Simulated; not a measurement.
Species: C$_{3}$H$_{7}$Br, charge 0, singlet. C3H7Br (2-bromopropane, SMILES CC(C)Br).
B3LYP-D3(BJ)/def2-TZVP minimum from the program:
```
C
H 1 1.0876
C 1 1.5140 2 110.85
H 3 1.0888 1 111.59 2 -54.60
H 3 1.0906 4 108.52 1 122.53
H 3 1.0941 4 108.39 5 117.31
C 1 1.5140 2 110.85 3 127.44
H 7 1.0888 1 111.59 2 54.60
H 7 1.0906 8 108.52 1 -122.53
H 7 1.0941 8 108.39 9 -117.31
Br 1 1.9990 2 102.52 7 116.28
```
Charge 0, spin multiplicity 1.

Atomisation energy term by term, kcal/mol (programs: the program). Radicals and triplets start from unrestricted determinants; spin-orbit coupling is neglected. Cores are frozen in correlated methods (noble-gas shells, and filled d and f shells in the p block). No relativity. CBS(X,Y): correlation extrapolated as X^-3, Hartree-Fock from the larger set. A bracket is a step between two methods taken in the basis named. For partners of very few electrons the exact lower level stands in for a higher one. Spin-orbit terms, left out, reach several kcal/mol for Br and I, and more for heavier atoms.

| term | basis | kcal/mol |
|---|---|---|
| Hartree-Fock | cc-pVQZ | 737.47 |
| CCSD correlation | CBS(cc-pVTZ,cc-pVQZ) | 225.12 |
| (T) | CBS(cc-pVTZ,cc-pVQZ) | 13.53 |
| CCSDT(Q) - CCSD(T) | cc-pVDZ | 0.41 |
| minus zero-point energy | B3LYP-D3(BJ)/def2-TZVP, harmonic | -58.92 |
| sum: D0 |  | 917.6 |
